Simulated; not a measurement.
The numbers below are computed, except where a source is named.
All-electron atom: O IV in [He] 2s2 2p1 (the NIST ground configuration).

Code: a radial shooting solver on a logarithmic mesh with Libxc functionals. Model: scalar-relativistic Kohn-Sham, OLYP, spin-unpolarised, spherical densities, point nucleus.

Energy parts (eV):
total: -1938.836
kinetic: 1938.233
electron-nucleus: -4283.749
Hartree: 589.940
exchange-correlation: -183.261

Orbitals (lengths in bohr, moments of r in powers of bohr; <r^-3> diverges for s and p1/2):
| orbital | occ. | eigenvalue (eV) | <r> | <r^-3> | <r^4> |
|---|---|---|---|---|---|
| 1s | 2 | -587.4091 | 0.1986 | - | 0.007402 |
| 2s | 2 | -79.7062 | 0.9765 | - | 2.234 |
| 2p | 1 | -64.7587 | 0.9253 | 8.294 | 2.272 |
| 3s | 0 | -25.9145 | 2.623 | - | 88.41 |

The highest occupied level is 2p at -64.759 eV. For comparison, the ionisation energy in NIST's Atomic Spectra Database is 77.414 eV (measured). In exact Kohn-Sham theory the highest level is minus the ionisation energy, but local and semilocal functionals leave it too shallow, through self-interaction and a potential that decays too fast; potentials with the right tail come closer. The density falls to 0.001 e/bohr^3 at r = 2.35 bohr. Summed over all electrons, <r^2> = 3.412 bohr^2, which gives a Langevin (diamagnetic) susceptibility term of -2.7 x 10^-6 cm^3/mol.

Beside tabulated values, note that spin-unpolarised runs miss the spin-polarisation part of the exchange energy of open shells.

Cost: the calculation behind this took 0.05 s of wall time on one thread of AMD EPYC 7R43. The host was shared with other jobs, which can slow a run.
